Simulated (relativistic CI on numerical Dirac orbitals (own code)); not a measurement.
# Slater and spin-orbit integrals, Pu XLII

Computed by Dirac-Coulomb-Breit CI, separate exchange-only KLI orbitals for each configuration, a model potential for QED, unscaled Slater integrals (own radial code, finite nucleus).

Slater integrals F^k, G^k are unscaled and averaged over j, outside the closed core [Ar] 3d10 4p6 4d10; ζ comes from projecting the Hamiltonian with its Breit term on Σ l·s of the shell.

- 4s²4f⁷: F^2(4f,4f) = 348210, F^4(4f,4f) = 227680, F^6(4f,4f) = 166730, ζ(4f) = 34830 cm⁻¹; <r>(4f) = 0.3033, <r^2>(4f) = 0.105 (bohr units).
- 4s²4f⁶5s: F^2(4f,4f) = 350690, F^4(4f,4f) = 229400, F^6(4f,4f) = 168030, ζ(4f) = 35396, G^3(4f,5s) = 46559 cm⁻¹; <r>(4f) = 0.3015, <r^2>(4f) = 0.1037, <r>(5s) = 0.5421, <r^2>(5s) = 0.3281 (bohr units).
- 4s²4f⁵5s²: F^2(4f,4f) = 353320, F^4(4f,4f) = 231230, F^6(4f,4f) = 169400, ζ(4f) = 35968 cm⁻¹; <r>(4f) = 0.2996, <r^2>(4f) = 0.1023 (bohr units).

Averages of the first 6 configurations, taken without configuration mixing, which lowers the lowest level and can move excited configurations by several eV; other configurations of the list can lie among them:

```tsv
Configuration	Parity	States	Average energy above the lowest level (eV)
4s²4f⁷	odd	3432	59.0
4s²4f⁶5s	even	6006	390.4
4s²4f⁵5s²	odd	2002	737.0
4s4f⁸	even	6006	1196.4
4f⁹	odd	2002	2337.4
4f⁷5s²	odd	3432	3017.7
```

The calculation behind this took 1.4 s (wall time) on one thread (processor not recorded).
